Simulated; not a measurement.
Results of a calculation; reference values are marked as such.
Pb XIII, configuration [Xe] 4f14 6s2 (not the ground configuration). Code: a radial shooting solver on a logarithmic mesh with Libxc functionals. Model: scalar-relativistic Kohn-Sham, SOGGA, spin-polarised, spherical densities, finite nucleus; Fermi nuclear charge, rms radius 5.5012 fm.

Unscreened Slater integrals over Kohn-Sham orbitals (hartree). They are taken over the spin-up orbitals.

integral,value
"F0(6s,6s)",0.58189
"F0(6s,5p)",0.68776
"G1(6s,5p)",0.070594
"F0(6s,5s)",0.70119
"G0(6s,5s)",0.045373
"F0(6s,4f)",0.76029
"G3(6s,4f)",0.036255
"F0(5p,5p)",0.99327
"F2(5p,5p)",0.54043
"F0(5p,5s)",1.0402
"G1(5p,5s)",0.70206
"F0(5p,4f)",1.2124
"F2(5p,4f)",0.39247
"G2(5p,4f)",0.13742
"G4(5p,4f)",0.12169
"F0(5s,5s)",1.0979
"F0(5s,4f)",1.3151
"G3(5s,4f)",0.17048
"F0(4f,4f)",2.0393
"F2(4f,4f)",1.0304
"F4(4f,4f)",0.66013
"F6(4f,4f)",0.47902

Timing: the run behind this took 0.36 s of wall time on one thread of Arm Neoverse N1. The host was shared with other jobs, which can slow a run.
